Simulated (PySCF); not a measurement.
**Structure revision by computed shifts**

A compound C5H13NSi2 gives the data below (simulated from a calculation) and was assigned the structure `C=C[C@@H]1C[C@@H]1N([SiH3])[SiH3]`.

$^{13}$C{$^{1}$H} NMR (computed): δ 158.2 (CH), 127.3 (CH), 42.0 (CH3), 34.1 (CH), 16.6 (CH2).

$^{1}$H NMR (300 MHz, computed): δ 7.30 (m, 1H), 5.94 (m, 1H), 5.16 (m, 1H), 4.45 (m, 1H), 4.31 (m, 1H), 3.91 (m, 1H), 2.66 (s, 3H), 2.13 (m, 1H), 1.68 (m, 1H), 1.61 (m, 1H), -0.34 (br s, 1H).

[PySCF: geometry from GFN2-xTB; NMR shieldings at PBE0/pcSseg-1/GIAO; one computed conformer; averaged over atoms made equivalent by symmetry, fast rotation or ring inversion; isolated molecule; non-relativistic]

Chemical shifts δ = σref − σ; $^{1}$H, $^{13}$C against TMS, all at this level.

Task: Compare with the shifts computed for the proposed structure, pairing carbons in order of shift.

Result: Structure with atom numbers: `[CH2:1]=[CH:2][C@@H:3]1[CH2:4][C@@H:5]1[N:6]([SiH3:7])[SiH3:8]` (H(Xn): hydrogen on atom n).

| atom | computed for proposal | given list | difference |
| --- | --- | --- | --- |
| C2 | 146.3 | 158.2 | -11.9 |
| C1 | 120.7 | 127.3 | -6.6 |
| C5 | 41.5 | 42.0 | -0.5 |
| C3 | 27.2 | 34.1 | -6.9 |
| C4 | 18.3 | 16.6 | +1.7 |

The rms difference is 6.9 ppm and the largest -11.9 ppm at C2 (alkene CH). The carbon types in order of shift don't match either: CH, CH2, CH, CH, CH2 for the proposal against CH, CH, CH3, CH, CH2 in the data. The proposal doesn't fit.

Task: Which isomer fits?

Result: `CN[C@H]1[SiH2]C=CC[SiH2]1`.

Carbon types of the structure: 3 × CH, 1 × CH2, 1 × CH3, leaving 5 H on heteroatoms. δC 158.2, 127.3: alkene CH; an sp2 carbon of a C=C bond. δC 34.1: sp3 CH bonded to N and 2 Si; the inductive effect lowers its shielding. δH 1.68, 1.61: hydrogen on an allylic sp3 CH2 bonded to Si; allylic position. δH -0.34: hydrogen on an amine nitrogen; labile proton, position sensitive to the medium.

Other isomers checked: NCC1=C(C[SiH3])C[SiH2]1 (rms 12.1 ppm).

The data come from this structure; uniqueness wasn't tested.

OH and NH positions are those of a molecule without intermolecular hydrogen bonds; in solution they move with solvent, concentration and temperature, and exchange usually removes their couplings. Shifts are as computed. Against solution values, carbons near 30 ppm lie about +3 ppm off and those near 130 ppm about +5 ppm. Of 1211 compounds with measured shifts, 218 miss one by over three times the rms of a fit or turn the order of signals round; such compounds aren't used in these exercises. No couplings were computed; multiplicities are counted from neighbouring protons, with m where these are inequivalent, close in shift, in a saturated or five-membered ring or joined by F or P, and br s for small geminal =CH2 splittings.

Timing: 3 timed runs behind this (PBE0/pcSseg-1 NMR shielding; inputs of 21 atoms) took 47 s to 2.9 min of wall time each, on one thread of Intel Xeon Platinum 8375C or Intel Xeon at 2.5 GHz. The hosts were shared, so the times are rough.
